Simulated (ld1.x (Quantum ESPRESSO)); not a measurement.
## Logarithmic derivatives: fluorine, ultrasoft

F (Z = 9), ultrasoft, made with ld1.x (Quantum ESPRESSO) 7.5 (PBE, non-relativistic). Core [He], reference 2s2 2p3 (charge +2). Waves: 2s (bound): rcut 0.50, rcutus 0.60 bohr; 2s channel at -4.3 Ry: rcut 0.50, rcutus 0.60 bohr; 2p (bound): rcut 1.20, rcutus 1.55 bohr; 2p channel at -0.9 Ry: rcut 1.20, rcutus 1.55 bohr. Local part: all-electron potential smoothed inside 0.85 bohr (lloc = -1). Core correction: Bessel-smoothed model core inside 0.40 bohr. Augmentation charge: PSQ, inside the norm-conserving radii.

The phase is arctan(r·u′/u) with u = r·R(r), unwrapped; energies in Ry, scanned from -7 to 5 Ry. A pole is an energy at which the radial function vanishes at the test radius. The pseudo phase is shifted by a multiple of π to meet the all-electron one at the reference energy, and phase errors are pseudo minus all-electron; the curves can meet again beyond the range given. Levels narrower than the energy grid can be missing from the lists of poles.

| channel | radius (bohr) | reference energy (Ry) | poles, all-electron | poles, pseudo | unbroken range about the reference energy with phases within 0.05 rad | phase error 1 Ry above the reference energy (rad) |
| --- | --- | --- | --- | --- | --- | --- |
| s | 1.71 | -4.99 | -4.43 | -4.43 | the whole range | +0.000 |
| p | 1.71 | -3.60 | -3.07 | -3.08, 2.31 | below 0.3 | -0.004 |

Note: ghost state, extra bound levels that the all-electron valence spectrum of the same l lacks: s at -207.1 eV (p not tested). A true bound ghost makes a file unfit for plane-wave use. Its overlap operator is not positive definite in a basis up to 400 Ry (lowest eigenvalue p -0.23), so the file is unfit for use: the generalised eigenproblem breaks down once the basis is large enough, and its test numbers describe a broken file.

Phases in the p channel:

| E (Ry) | all-electron | pseudo |
| --- | --- | --- |
| -7.00 | 1.284 | 1.270 |
| -6.48 | 1.260 | 1.246 |
| -5.96 | 1.228 | 1.212 |
| -5.44 | 1.177 | 1.161 |
| -4.92 | 1.086 | 1.068 |
| -4.40 | 0.848 | 0.826 |
| -3.88 | -0.346 | -0.358 |
| -3.36 | -1.417 | -1.418 |
| -2.84 | -1.641 | -1.645 |
| -2.32 | -1.742 | -1.745 |
| -1.80 | -1.812 | -1.814 |
| -1.28 | -1.875 | -1.876 |
| -0.76 | -1.945 | -1.945 |
| -0.24 | -2.032 | -2.038 |
| 0.28 | -2.153 | -2.197 |
| 0.80 | -2.342 | -2.580 |
| 1.32 | -2.660 | -3.676 |
| 1.84 | -3.158 | -4.461 |
| 2.36 | -3.687 | -4.730 |
| 2.88 | -4.047 | -4.871 |
| 3.40 | -4.258 | -4.977 |
| 3.92 | -4.387 | -5.076 |
| 4.44 | -4.473 | -5.183 |
| 4.96 | -4.535 | -5.313 |

Timing: the run behind this took 2.4 s of wall time on one thread (processor not recorded).
